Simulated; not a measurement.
The numbers below are computed, except where a source is named.
Problem. Fr58+, 29 electrons, occupied as [Ar] 3d10 4s1. Level of theory: Dirac Kohn-Sham, BLYP, spin-unpolarised, spherical densities, finite nucleus; Fermi nuclear charge, rms radius 5.6951 fm (a radial shooting solver on a logarithmic mesh with Libxc functionals).

Spin-orbit splittings of the eigenvalues, e(l+1/2) - e(l-1/2), with zeta = 2 splitting/(2l+1) and mean radii in bohr:

shell  occ.  splitting (eV)  zeta (eV)  <r> j=l-1/2  <r> j=l+1/2
2p        6            2926       1951      0.04997      0.05946
3p        6           695.9      463.9       0.1473       0.1632
3d       10               ?          ?       0.1407       0.1454

Estimate the 3d splitting.

Solution. 147.9 eV (zeta = 59.17 eV).

The run behind this needed 0.1 s of wall time on one thread (processor not recorded).
